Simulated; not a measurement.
Correlation energies from several functionals, in hartree. Species: Ac+ [Rn] 7s2; Hg [Hg]; Lu+ [Xe] 4f14 6s2; Ti4+ [Ar]. All-electron calculation, non-relativistic Kohn-Sham, exchange-only PBE, spin-polarised, spherical densities, point nucleus. Program: a radial shooting solver on a logarithmic mesh with Libxc functionals. Every spin shell is full or empty, so the densities are truly spherical. Functionals are evaluated on that one density, not self-consistently.

| functional | Ac+ | Hg | Lu+ | Ti4+ |
|---|---|---|---|---|
| PW92 | -9.2502 | -8.3189 | -7.1814 | -1.5852 |
| Chachiyo | -9.1531 | -8.2273 | -7.0999 | -1.5597 |
| PBE | -5.4606 | -4.8992 | -4.1634 | -0.76461 |
| LYP | -4.7841 | -4.3425 | -3.7657 | -0.81477 |
| P86 | -6.1477 | -5.5071 | -4.6947 | -0.87685 |
| AM05 | -8.7277 | -7.8375 | -6.7461 | -1.4447 |
| TPSS | -5.4588 | -4.8977 | -4.1641 | -0.76911 |
| revTPSS | -5.5061 | -4.9408 | -4.2034 | -0.78389 |
| SCAN | -5.5083 | -4.9418 | -4.2329 | -0.74895 |
| r2SCAN | -5.5288 | -4.9575 | -4.2511 | -0.75664 |
| B95 | -6.8181 | -6.0704 | -5.1737 | -0.92973 |

Time and hardware: 4 timed runs behind this needed 0.18 to 0.45 s of wall time each, on one thread (processor not recorded).
